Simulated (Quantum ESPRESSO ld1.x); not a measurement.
All-electron atom: the californium ion Cf+ in [Rn] 5f10 7s1. Method: Dirac Kohn-Sham, rPW86 exchange with PBE correlation, spin-unpolarised, spherical densities, point nucleus; open shells fill j = l - 1/2 first; computed with ld1.x of Quantum ESPRESSO 7.5.

Normalised radial functions P(r) = r R(r) (large component), r in bohr:

```
   r/bohr * 5f5/2, o 7s1/2 (the largest magnitude, 0.961, reaches the edge; | marks zero, & curves that meet)
 0.001917                             *o
 0.002661                             *o
 0.003694                             *o
 0.005128                             *o
 0.007119                             *o
 0.009962                             *o
  0.01383                             &
   0.0192                            o*
  0.02665                           o *
    0.037                           o |*
  0.05136                            o|*
  0.07186                             | o*
  0.09976                             |  o  *
   0.1385                             |o         *
   0.1922                          o  |             *
   0.2669                          o  |           *
   0.3705                             |* o
   0.5184              *              |    o
   0.7197   *                       o |
    0.999  *                  o       |
    1.387         *               o   |
    1.925                 *           |       o
    2.694                       *     |               o
     3.74                           * |               o
    5.192                            *|        o
    7.207                             *  o
       10                             &
    13.89                             &
```

5f5/2: eigenvalue -11.251 eV, 1 radial node at r = 0.382 bohr, <r> = 1.18 bohr, 90 % of the charge inside 1.92 bohr. 7s1/2: eigenvalue -9.591 eV, 6 radial nodes at r = 0.0136, 0.0570, 0.147, 0.320, 0.672, 1.56 bohr, <r> = 3.56 bohr, 90 % of the charge inside 5.15 bohr.

The calculation behind this took 1.1 s on one thread (processor not recorded).
